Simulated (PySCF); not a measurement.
Several orderings of computed values.

All species are isolated and taken at one optimised geometry, non-relativistic unless stated; the electronic structure was computed with PySCF and density fitting.

Dipoles, sizes and rotational constants follow the conformer. The torsions of the flexible species, by atom-mapped SMILES:
- `[CH2:1]=[C:2]([C:3]#[N:4])[C@@:5]1([Cl:6])[CH:7][CH2:8][CH2:9]1`: C1–C2–C5–Cl6 94°
- `[CH2:1][O:2][CH2:3][CH2:4][CH2:5][NH2:6]`: C1–O2–C3–C4 79°, O2–C3–C4–C5 173°, C3–C4–C5–N6 70°, H–N6–C5–C4 -69°, H–N6–C5–C4 173°
- `[CH2:1]=[C:2]([C:3]#[N:4])[C:5]1([Cl:6])[CH2:7][CH:8][CH2:9]1`: C1–C2–C5–Cl6 1°
- `[N:1]#[C:2][CH2:3]/[CH:4]=[CH:5]/[CH:6]=[CH:7]/[CH:8][Cl:9]`: C2–C3–C4–C5 -120°, C4–C5–C6–C7 178°, C6–C7–C8–Cl9 180°
- `[CH3:1][CH2:2][c:3]1[n:4][s:5][n:6][c:7]1[CH3:8]`: C1–C2–C3–N4 90°
- `[CH3:1][O:2][C@H:3]1[CH2:4][CH2:5][NH2+:6]1`: C1–O2–C3–C4 164°
- `[CH3:1][S:2][Si@@H:3]([OH:4])[C:5]#[N:6]`: C1–S2–Si3–O4 -173°, H–O4–Si3–S2 28°
- `[CH3:1][CH:2]([CH3:3])[c:4]1[cH:5][n:6][s:7][n:8]1`: C1–C2–C4–C5 -61°
- `[CH2:1]=[C:2]=[C:3]([C:4]([F:5])([F:6])[F:7])[C:8]([F:9])([F:10])[F:11]`: C2–C3–C4–F5 -99°, C2–C3–C8–F9 20°

The conformers of `O=[S@@]1[CH+][CH][C@H]2C[C@@H]1C2` [charge +1 and doublet state] aren't listed.

Question: Rank by isotropic g value, highest first (unrestricted B3LYP/pcH-1, mean-field spin–orbit at GFN2-xTB geometries).
A. `C=C(C#N)C1(Cl)C[CH]C1` [radical]
B. `O=[S@@]1[CH+][CH][C@H]2C[C@@H]1C2` [radical]
C. `C=C(C#N)[C@@]1(Cl)[CH]CC1` [radical]
D. `[CH2]OCCCN` [radical]
E. `N#CC/C=C/C=C/[CH]Cl` [radical]

Answer: B (2.01008), E (2.00441), C (2.00406), D (2.00338), A (2.00293).

Question: Rank by HOMO energy, highest first (PBE0/def2-SVPD at GFN2-xTB geometries).
A. `CO[C@H]1CC[NH2+]1`
B. `C=C=C(C(F)(F)F)C(F)(F)F`
C. `CS[Si@@H](O)C#N`
D. `s1ncc(C(C)C)n1`
E. `CCC1=NSN=C1C`

Answer: E (-7.37 eV), C (-7.48 eV), D (-7.67 eV), B (-9.22 eV), A (-13.14 eV).

Question: By how much do the two ends of that ranking differ?

Answer: By 5.77 eV, between `CCc1nsnc1C` and `CO[C@H]1CC[NH2+]1`.

Question: Rank by lowest singlet excitation, highest first (TDDFT PBE0/def2-SVPD at GFN2-xTB geometries).
A. `CC(C)c1cnsn1`
B. `O(C)[C@H]1CC[NH2+]1`
C. `C(#N)[Si@@H](SC)O`
D. `C=C=C(C(F)(F)F)C(F)(F)F`

Answer: B (7.65 eV), D (5.83 eV), A (5.03 eV), C (4.85 eV).

Question: By how much do the two ends of that ranking differ?

Answer: By 2.80 eV, between `CO[C@H]1CC[NH2+]1` and `CS[Si@@H](O)C#N`.

Question: Rank by HOMO–LUMO gap, highest first (PBE0/def2-SVPD at GFN2-xTB geometries).
A. `CO[C@H]1CC[NH2+]1`
B. `CCc1nsnc1C`
C. `C=C=C(C(F)(F)F)C(F)(F)F`
D. `CC(C)C1=NSN=C1`

Answer: A (8.78 eV), C (7.77 eV), D (6.24 eV), B (6.11 eV).

Question: Rank by lowest triplet excitation (Tamm–Dancoff), highest first (TDA PBE0/def2-SVPD at GFN2-xTB geometries).
A. `C=C=C(C(F)(F)F)C(F)(F)F`
B. `CC(C)C1=NSN=C1`
C. `O[Si@@H](C#N)SC`
D. `CO[C@H]1CC[NH2+]1`

Answer: D (7.36 eV), C (4.63 eV), A (4.52 eV), B (3.92 eV).

Question: By how much do the two ends of that ranking differ?

Answer: By 3.44 eV, between `CO[C@H]1CC[NH2+]1` and `CC(C)c1cnsn1`.

Question: Rank by dipole moment, lowest first (PBE0/def2-SVPD at GFN2-xTB geometries).
A. `CCc1nsnc1C`
B. `CS[Si@@H](O)C#N`
C. `C=C=C(C(F)(F)F)C(F)(F)F`
D. `c1c(nsn1)C(C)C`

Answer: D (2.22 D), A (2.52 D), B (2.73 D), C (3.63 D).

Question: Give the two extremes of that set in atomic units.

Answer: `CC(C)c1cnsn1`: 0.87 au; `C=C=C(C(F)(F)F)C(F)(F)F`: 1.43 au.

Cost: 10 timed runs behind this (inputs of 11 to 16 atoms) took 34 s to 2.4 min of wall time each (median 77 s), on one thread of various AMD EPYC, Arm Neoverse and Intel Xeon processors (where recorded). Some hosts were shared with other jobs, which can slow a run.
